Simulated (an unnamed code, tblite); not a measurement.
Spin states of CoH(CO)4 (C₄HCoO₄), formally d⁸, each relaxed with r2SCAN-D4/def2-SVP in the unnamed code. Electronic energies in the gas phase.

The xTB rows come from tblite.

Singlet geometry (C3v within 0.1 Å):

```xyz
10

Co    0.055    0.021    0.032
H     1.262    0.474    0.746
C    -1.408   -0.529   -0.833
O    -2.346   -0.881   -1.387
C    -0.185   -0.807    1.585
O    -0.286   -1.316    2.609
C     1.305   -0.629   -1.049
O     2.157   -1.024   -1.708
C    -0.217    1.775   -0.002
O    -0.337    2.916    0.007
```

Triplet geometry (Cs within 0.1 Å):

```xyz
10

Co   -0.1344   -0.0255   -0.0014
H    -0.5144   -1.0070    1.1198
C    -0.1873    1.1329   -1.4419
O    -0.0931    1.8623   -2.3186
C     1.6498   -0.0432    0.4478
O     2.7374   -0.1112    0.7927
C    -0.8066    1.1561    1.3822
O    -1.6027    1.4480    2.1589
C    -0.2496   -1.7168   -0.9445
O    -0.7990   -2.6955   -1.1950
```

Run but left out: HF/def2-TZVP, MP2/def2-TZVP (singlet: restricted singlet, unstable towards broken spin symmetry); BHLYP-D4/def2-TZVP (singlet: restricted singlet, unstable in another Hartree–Fock run and untested here).

Only these spin states were relaxed.

(1) Estimate which spin state lies lowest at each of these levels, and by how much: GFN1-xTB; GFN2-xTB; PBE-D4/def2-TZVP; r2SCAN-D4/def2-TZVP; PBE0-D4/def2-TZVP; r2SCAN0-D4/def2-TZVP; CAM-B3LYP-D4/def2-TZVP; ωB97M-V/def2-TZVP.

## Answers

(1) 
| level | triplet − singlet (kcal/mol) | lowest of these |
| --- | --- | --- |
| GFN1-xTB | 67.6 | singlet |
| GFN2-xTB | 59.3 | singlet |
| PBE-D4/def2-TZVP | 53.1 | singlet |
| r2SCAN-D4/def2-TZVP | 47.6 | singlet |
| PBE0-D4/def2-TZVP | 40.1 | singlet |
| r2SCAN0-D4/def2-TZVP | 33.8 | singlet |
| CAM-B3LYP-D4/def2-TZVP | 39.9 | singlet |
| ωB97M-V/def2-TZVP | 40.1 | singlet |

Change of the triplet − singlet gap on mixing in exact exchange, in kcal/mol: PBE to PBE0 (25 % exact exchange) -13.0; r2SCAN to r2SCAN0 (25 % exact exchange) -13.8. The xTB methods have no term that favours high spin, so they put low spin too low.

Cost (inputs of 10 atoms), wall time on Arm Neoverse V2: r2SCAN-D4/def2-TZVP single point in the unnamed code (2 runs), 9 to 17 s each on 4 threads; r2SCAN0-D4/def2-TZVP single point in the unnamed code (2 runs), 12 to 30 s each on 4 threads; r2SCAN-D4/def2-SVP relaxation in the unnamed code (2 runs), 18 s to 1.9 min each on 4 threads. Each time covers all that its run computed. The hosts were shared, so the times are rough. The unnamed code was a development build.
